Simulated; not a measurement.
All-electron atom: Fm+ in [Rn] 5f10 6d2 7s1 (not the ground configuration).

Calculated with a radial shooting solver on a logarithmic mesh with Libxc functionals: Dirac Kohn-Sham, PBE, spin-unpolarised, spherical densities, finite nucleus; open shells are shared between the two j in proportion to 2j + 1; Fermi nuclear charge, rms radius 5.89 fm (estimated from 0.836 A^(1/3) + 0.57 fm).

Energy parts (hartree):
part                       energy
total                 -34880.2773
kinetic                44891.1511
electron-nucleus      -92007.2765
Hartree                12795.8946
exchange-correlation    -560.0466

Orbitals (lengths in bohr, moments of r in powers of bohr; <r^-3> diverges for s and p1/2):
| orbital | occ. | eigenvalue (hartree) | <r^-3> | <r> | small-component weight |
|---|---|---|---|---|---|
| 1s1/2 | 2 | -5224.084 | - | 0.01201 | 1.55e-01 |
| 2s1/2 | 2 | -1008.541 | - | 0.04948 | 3.72e-02 |
| 2p1/2 | 2 | -976.9346 | - | 0.03950 | 3.75e-02 |
| 2p3/2 | 4 | -762.0976 | 48050 | 0.05089 | 3.05e-02 |
| 3s1/2 | 2 | -261.6417 | - | 0.1294 | 1.29e-02 |
| 3p1/2 | 2 | -246.8297 | - | 0.1208 | 1.29e-02 |
| 3p3/2 | 4 | -196.2585 | 12370 | 0.1412 | 1.08e-02 |
| 3d3/2 | 4 | -172.9031 | 2220 | 0.1211 | 1.07e-02 |
| 3d5/2 | 6 | -163.1860 | 1619 | 0.1270 | 1.03e-02 |
| 4s1/2 | 2 | -70.22066 | - | 0.2792 | 4.85e-03 |
| 4p1/2 | 2 | -63.29889 | - | 0.2760 | 4.75e-03 |
| 4p3/2 | 4 | -49.56979 | 3420 | 0.3147 | 3.96e-03 |
| 4d3/2 | 4 | -38.62902 | 586.6 | 0.3084 | 3.74e-03 |
| 4d5/2 | 6 | -36.19125 | 414.9 | 0.3195 | 3.55e-03 |
| 4f5/2 | 6 | -21.77675 | 107.6 | 0.3022 | 3.21e-03 |
| 4f7/2 | 8 | -21.09957 | 99.52 | 0.3075 | 3.14e-03 |
| 5s1/2 | 2 | -16.61136 | - | 0.5673 | 1.69e-03 |
| 5p1/2 | 2 | -13.74352 | - | 0.5838 | 1.58e-03 |
| 5p3/2 | 4 | -10.18080 | 882.6 | 0.6645 | 1.28e-03 |
| 5d3/2 | 4 | -5.97048 | 130.4 | 0.7249 | 1.07e-03 |
| 5d5/2 | 6 | -5.44002 | 90.50 | 0.7521 | 1.00e-03 |
| 5f5/2 | 4.28571 | -0.80920 | 13.31 | 1.028 | 5.66e-04 |
| 5f7/2 | 5.71429 | -0.72946 | 11.95 | 1.059 | 5.39e-04 |
| 6s1/2 | 2 | -2.72521 | - | 1.233 | 4.24e-04 |
| 6p1/2 | 2 | -1.84537 | - | 1.362 | 3.45e-04 |
| 6p3/2 | 4 | -1.25467 | 136.0 | 1.618 | 2.43e-04 |
| 6d3/2 | 0.8 | -0.34617 | 8.961 | 2.478 | 9.93e-05 |
| 6d5/2 | 1.2 | -0.31156 | 5.703 | 2.646 | 8.60e-05 |
| 7s1/2 | 1 | -0.41049 | - | 3.253 | 5.77e-05 |

The highest occupied level is 6d5/2 at -8.478 eV. Summed over all electrons, <r^2> = 73.65 bohr^2, which gives a Langevin (diamagnetic) susceptibility term of -58.3 x 10^-6 cm^3/mol. The density falls to 0.001 e/bohr^3 at r = 4.58 bohr.

Run on one thread of a shared host, so times are rough (Arm Neoverse V2): 0.21 s of CPU time, 0.21 s wall, 16 iterations on 2398 mesh points.
